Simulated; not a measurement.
Ionisation ladder of holmium, from Ho44+ to Ho65+. Each ion is in the ground configuration listed by NIST, and IE = E(next ion) - E(this ion). All-electron calculation, Dirac Kohn-Sham, relativistic LDA (MacDonald-Vosko exchange, VWN5 correlation), spin-unpolarised, spherical densities, finite nucleus; open shells fill j = l - 1/2 first; Fermi nuclear charge, rms radius 5.2022 fm. Program: a radial shooting solver on a logarithmic mesh with Libxc functionals.

Ho44+: configuration [Ar] 3d5; E (hartree) -11051.9790; IE, Delta-SCF (eV) 3591.1; -e(HOMO) (eV) 3531.9; HOMO 3d5/2; IE, NIST (eV) 3592; kind theory; error (eV) -0.9
Ho45+: configuration [Ar] 3d4; E (hartree) -10920.0070; IE, Delta-SCF (eV) 3759.0; -e(HOMO) (eV) 3698.0; HOMO 3d3/2; IE, NIST (eV) 3760; kind theory; error (eV) -1.0
Ho46+: configuration [Ar] 3d3; E (hartree) -10781.8673; IE, Delta-SCF (eV) 3881.8; -e(HOMO) (eV) 3820.2; HOMO 3d3/2; IE, NIST (eV) 3880; kind theory; error (eV) +1.8
Ho47+: configuration [Ar] 3d2; E (hartree) -10639.2129; IE, Delta-SCF (eV) 4006.1; -e(HOMO) (eV) 3943.7; HOMO 3d3/2; IE, NIST (eV) 4009; kind theory; error (eV) -2.9
Ho48+: configuration [Ar] 3d1; E (hartree) -10491.9921; IE, Delta-SCF (eV) 4131.7; -e(HOMO) (eV) 4068.7; HOMO 3d3/2; IE, NIST (eV) 4131; kind theory; error (eV) +0.7
Ho49+: configuration [Ar]; E (hartree) -10340.1550; IE, Delta-SCF (eV) 4469.7; -e(HOMO) (eV) 4415.1; HOMO 3p3/2; IE, NIST (eV) 4469; kind theory; error (eV) +0.7
Ho50+: configuration [Ne] 3s2 3p5; E (hartree) -10175.8953; IE, Delta-SCF (eV) 4579.5; -e(HOMO) (eV) 4524.5; HOMO 3p3/2; IE, NIST (eV) 4576; kind theory; error (eV) +3.5
Ho51+: configuration [Ne] 3s2 3p4; E (hartree) -10007.6025; IE, Delta-SCF (eV) 4689.8; -e(HOMO) (eV) 4634.5; HOMO 3p3/2; IE, NIST (eV) 4693; kind theory; error (eV) -3.2
Ho52+: configuration [Ne] 3s2 3p3; E (hartree) -9835.2569; IE, Delta-SCF (eV) 4800.5; -e(HOMO) (eV) 4745.1; HOMO 3p3/2; IE, NIST (eV) 4802; kind theory; error (eV) -1.5
Ho53+: configuration [Ne] 3s2 3p2; E (hartree) -9658.8430; IE, Delta-SCF (eV) 5143.3; -e(HOMO) (eV) 5084.8; HOMO 3p1/2; IE, NIST (eV) 5135; kind theory; error (eV) +8.3
Ho54+: configuration [Ne] 3s2 3p1; E (hartree) -9469.8312; IE, Delta-SCF (eV) 5260.2; -e(HOMO) (eV) 5201.8; HOMO 3p1/2; IE, NIST (eV) 5258; kind theory; error (eV) +2.2
Ho55+: configuration [Ne] 3s2; E (hartree) -9276.5227; IE, Delta-SCF (eV) 5502.8; -e(HOMO) (eV) 5449.0; HOMO 3s1/2; IE, NIST (eV) 5494; kind theory; error (eV) +8.8
Ho56+: configuration [Ne] 3s1; E (hartree) -9074.2972; IE, Delta-SCF (eV) 5606.8; -e(HOMO) (eV) 5556.1; HOMO 3s1/2; IE, NIST (eV) 5611; kind theory; error (eV) -4.2
Ho57+: configuration [Ne]; E (hartree) -8868.2496; IE, Delta-SCF (eV) 12491.1; -e(HOMO) (eV) 12341.1; HOMO 2p3/2; IE, NIST (eV) 12495; kind theory; error (eV) -3.9
Ho58+: configuration [He] 2s2 2p5; E (hartree) -8409.2110; IE, Delta-SCF (eV) 12792.4; -e(HOMO) (eV) 12641.4; HOMO 2p3/2; IE, NIST (eV) 12790; kind theory; error (eV) +2.4
Ho59+: configuration [He] 2s2 2p4; E (hartree) -7939.0983; IE, Delta-SCF (eV) 13095.6; -e(HOMO) (eV) 12943.7; HOMO 2p3/2; IE, NIST (eV) 13116; kind theory; error (eV) -20.4
Ho60+: configuration [He] 2s2 2p3; E (hartree) -7457.8428; IE, Delta-SCF (eV) 13400.3; -e(HOMO) (eV) 13247.8; HOMO 2p3/2; IE, NIST (eV) 13417; kind theory; error (eV) -16.7
Ho61+: configuration [He] 2s2 2p2; E (hartree) -6965.3911; IE, Delta-SCF (eV) 14655.5; -e(HOMO) (eV) 14487.8; HOMO 2p1/2; IE, NIST (eV) 14639; kind theory; error (eV) +16.5
Ho62+: configuration [He] 2s2 2p1; E (hartree) -6426.8100; IE, Delta-SCF (eV) 14990.6; -e(HOMO) (eV) 14823.3; HOMO 2p1/2; IE, NIST (eV) 14998; kind theory; error (eV) -7.4
Ho63+: configuration [He] 2s2; E (hartree) -5875.9142; IE, Delta-SCF (eV) 15455.2; -e(HOMO) (eV) 15320.9; HOMO 2s1/2; IE, NIST (eV) 15448; kind theory; error (eV) +7.2
Ho64+: configuration [He] 2s1; E (hartree) -5307.9473; IE, Delta-SCF (eV) 15710.5; -e(HOMO) (eV) 15587.7; HOMO 2s1/2; IE, NIST (eV) 15745.8; kind theory; error (eV) -35.3
Ho65+: configuration [He]; E (hartree) -4730.5968; IE, Delta-SCF (eV) 63782; -e(HOMO) (eV) 63174; HOMO 1s1/2; IE, NIST (eV) 63772.4; kind theory; error (eV) +9.9

Reference values: NIST Atomic Spectra Database (exp. = measured, semi-emp. = semi-empirical, theory = theoretical value adopted there). The ionisation energy per charge of the ion left behind rises most, in proportion, at Ho65+ ([He]), from 241.70 to 966.40 eV. Spin polarisation and multiplet splitting are left out, so open shells lie too high by an amount that depends on their filling.

Beside tabulated values, note that spin-unpolarised runs miss the spin-polarisation part of the exchange energy of open shells.

Cost: 23 timed runs behind this needed 0.01 to 0.08 s of wall time each (median 0.05 s), on one thread (processor not recorded).
